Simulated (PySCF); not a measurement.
## What settings do to a single point of [Eu(HCS2)]2+

The sound run of [Eu(HCS2)]2+ (singlet in the valence; each metal's 4f electrons, 6 of them, lie in its core potential, out of spins and levels) uses PySCF 2.14.0, RKS BP86, Eu lcecp-1-SVP with ECP52, S def2-SVP, C def2-SVP, H def2-SVP; non-relativistic Hamiltonian with scalar-relativistic core potentials where named; density fitting; no spin-orbit coupling, grid (50, 194), threshold 1e-8 Eh and 55 cycles, at the relaxed geometry:

```xyz
5

Eu    0.0000    0.0000   -0.4910
S     1.5844    0.0000    1.5481
S    -1.5844    0.0000    1.5481
C     0.0000    0.0000    2.2425
H     0.0000    0.0000    3.3596
```

There Eu1 has a Mulliken charge of 1.55 e and the dipole about the centre of mass is 2.24 D. Each run below changes one thing and starts from free metal ions and neutral atoms unless it says otherwise; with 55 cycles, smearing, a level shift and second-order steps follow where DIIS fails, and their cycles count. Energy shifts count from the sound run. On f atoms grids over 110 angular points are at least (60, 302).

| change | outcome | cycles | energy shift (eV) | largest force component (eV/Å) | charge on Eu1 (e) | dipole about the centre of mass (D) |
| --- | --- | --- | --- | --- | --- | --- |
| start from the bare core Hamiltonian, limit 84 cycles | converged | 13 | 0.0000 | 0.01 | 1.55 | 2.24 |
| cycle limit 5 | not converged | 5 | – | – | – | – |

Question: One further run converged with energy shift (eV) 0.0608, largest force component (eV/Å) 0.24, charge on Eu1 (e) 1.55, dipole about the centre of mass (D) 2.25. Which change was it?
A. all coordinates × 1.05
B. threshold 0.0001
C. grid (30, 86)

Answer: C.

Question: And the other changes listed?

Answer: 
```
                change    outcome  cycles  energy shift (eV)  largest force component (eV/Å)  charge on Eu1 (e)  dipole about the centre of mass (D)
all coordinates × 1.05  converged      11               0.36                            2.41               1.61                                 2.57
      threshold 0.0001  converged       8             0.0000                            0.01               1.55                                 2.22
```

Forces carry noise of the integration grid, about 0.01 to 0.03 eV/Å.

An lcecp potential fixes the number of 4f electrons, so in runs with it no electron can move into or out of that shell.

Run times: 7 timed runs behind this (inputs of 5 atoms; 1 unconverged or failed) lasted 2.2 to 43 s of wall time each (median 8.6 s), on 2 threads of Intel Xeon Platinum 8259CL (Skylake/Cascade Lake). The hosts were shared, so the times are rough.
